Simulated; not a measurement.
`[GeH3][SbH2]` + `CC#CS[SiH3]` → `CC#C[S][GeH3]` + `[SiH3][SbH2]`  (redistribution)

Program: an electronic-structure code. Geometries: PBE0-D4/def2-TZVP. ΔE: electronic, gas phase. CBS: MP2 limit from def2 TZ/QZ plus the TZ coupled-cluster correction, frozen cores. DFT in def2-TZVPP. B3LYP here is the variant with VWN-RPA as its local correlation; programs differ in this. Elements past krypton have def2 core potentials. For Ge, Sb outer-core shells are correlated without core-valence functions, which leaves a few kJ/mol of doubt a bond. Scalar relativity is left out up to krypton.

```json
{"level": "PBE-D4", "ΔE (kJ/mol)": "21.7", "difference from CCSD(T)/CBS": "-3.0"}
{"level": "r2SCAN-D4", "ΔE (kJ/mol)": "23.7", "difference from CCSD(T)/CBS": "-1.0"}
{"level": "PBE0-D4", "ΔE (kJ/mol)": "22.6", "difference from CCSD(T)/CBS": "-2.1"}
{"level": "B3LYP-D4", "ΔE (kJ/mol)": "24.5", "difference from CCSD(T)/CBS": "-0.2"}
{"level": "ωB97X-V", "ΔE (kJ/mol)": "23.4", "difference from CCSD(T)/CBS": "-1.3"}
{"level": "ωB97M-V", "ΔE (kJ/mol)": "25.7", "difference from CCSD(T)/CBS": "1.0"}
{"level": "PBE", "ΔE (kJ/mol)": "21.9", "difference from CCSD(T)/CBS": "-2.8"}
{"level": "r2SCAN", "ΔE (kJ/mol)": "23.8", "difference from CCSD(T)/CBS": "-0.9"}
{"level": "B3LYP", "ΔE (kJ/mol)": "24.9", "difference from CCSD(T)/CBS": "0.2"}
{"level": "HF/def2-TZVPP", "ΔE (kJ/mol)": "24.3", "difference from CCSD(T)/CBS": "-0.4"}
{"level": "MP2/def2-TZVPP", "ΔE (kJ/mol)": "24.7", "difference from CCSD(T)/CBS": "0.0"}
{"level": "CCSD/def2-TZVPP", "ΔE (kJ/mol)": "23.3", "difference from CCSD(T)/CBS": "-1.4"}
{"level": "CCSD(T)/def2-TZVPP", "ΔE (kJ/mol)": "22.9", "difference from CCSD(T)/CBS": "-1.8"}
{"level": "HF/def2-QZVPP", "ΔE (kJ/mol)": "24.8", "difference from CCSD(T)/CBS": "0.1"}
{"level": "SCS-MP2/def2-QZVPP", "ΔE (kJ/mol)": "25.1", "difference from CCSD(T)/CBS": "0.4"}
{"level": "CCSD/CBS(def2)", "ΔE (kJ/mol)": "25.2", "difference from CCSD(T)/CBS": "0.5"}
{"level": "CCSD(T)/CBS", "ΔE (kJ/mol)": "24.7", "difference from CCSD(T)/CBS": "0"}
```

Largest T1 diagnostic among the species: 0.014.

CCSD(T)/CBS has its own doubt, a few kJ/mol and more with outer-core shells, so smaller differences from it don't rank the levels.

Wall times of runs on species here (7 to 11 atoms): PBE-D4/def2-TZVPP single point (4 runs), 2.1 to 2.7 s each on 2 to 4 threads; B3LYP-D4/def2-TZVPP single point (4 runs), 3.1 to 5.5 s each on 2 to 4 threads; CCSD(T)/def2-QZVPP single point, 6.5 s on one NVIDIA H100 GPU, with 2 threads; wB97M-V/def2-TZVPP single point (4 runs), 8 to 12 s each on 2 to 4 threads; MP2/def2-QZVPP single point (3 runs), 12 to 23 s each on 2 to 4 threads; CCSD(T)/def2-TZVPP single point (4 runs), 30 s to 3.6 min each on 2 to 4 threads. They ran on Arm Neoverse V1 or Arm Neoverse V2 (where recorded). Some hosts and some GPUs were shared, so the times are rough. The program was a development build.
